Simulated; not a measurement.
Reactions of AlClH₂ (`[AlH2][Cl]`).

Gas-phase electronic energies from the program, PBE0-D4/def2-TZVP geometries. CCSD(T)/CBS adds triple-zeta CCSD(T) − MP2 to the extrapolated MP2 energy (def2 sets, frozen cores). This one scheme is used for every species. Double bonds are as drawn, so ΔE can hold a change between cis and trans. Functionals use def2-TZVPP. def2 core potentials past Kr. For Br, Ge, Sn outer-core shells are correlated without core-valence functions, which leaves a few kJ/mol of doubt a bond. Scalar relativity is left out up to krypton. Each species was taken in one conformer, which may not be the lowest. Close contacts that the SMILES don't draw, and that count in the energies: Al···F 2.01 Å in `CB(F)[NH][AlH2]`.

| reaction | PBE-D4 (kcal/mol) | CCSD(T)/CBS(def2) (kcal/mol) |
| --- | --- | --- |
| `[AlH2][Cl]` + `BNC(C)C` → `CC(C)[NH][AlH][Cl]` + BH₃ | 18.0 | 14.6 |
| `[AlH2][Cl]` + `CB(N)F` → `CB(F)[NH][AlH2]` + HCl | 18.5 | 17.4 |
| `[AlH2][Cl]` + `BS` → `B[S][AlH2]` + HCl | 14.8 | 15.3 |
| `[AlH2][Cl]` + `N[SiH]([SiH3])[SnH3]` → `N[SiH]([AlH2])[SiH3]` + `[Cl][SnH3]` | 24.4 | 26.9 |
| `[AlH2][Cl]` + `C/C=C(\C)Br` → `C/C(Br)=[CH]\[AlH2]` + `CCl` | 41.1 | 43.9 |
| `[AlH2][Cl]` + `NBO` → `OB[NH][AlH2]` + HCl | 19.5 | 19.5 |
| `[AlH2][Cl]` + `S[SiH]1C[SiH2]1` → `[AlH2][C@H]1[SiH2][Si@@H]1S` + HCl | 28.4 | 29.2 |
| `[AlH2][Cl]` + `C=C[SiH2]C=N` → `N=[CH][AlH2]` + `C=C[SiH2]Cl` | 16.5 | 16.8 |
| `[AlH2][Cl]` + `OCC(O)CF` → `[OH][AlH][Cl]` + `OCCCF` | -49.1 | -51.8 |
| `[AlH2][Cl]` + `C[NH][GeH]([F])[O]C` → `C[NH][AlH2]` + `C[O][GeH]([F])[Cl]` | 2.7 | 5.7 |

Largest T1 diagnostic: 0.015, for `BS`.

Wall-clock times of runs on species here (2 to 15 atoms): PBE-D4/def2-TZVPP single point (28 runs), 0.25 to 23 s each on 2 to 4 threads, plus one NVIDIA H100 GPU for 3 of the runs; PBE0-D4/def2-TZVP vibrational analysis (19 runs), 1.5 s to 2.9 min each on 2 to 4 threads. They ran on various AMD EPYC, Arm Neoverse and Intel Xeon processors (where recorded). Some hosts and some GPUs were shared, and the program was a development build.
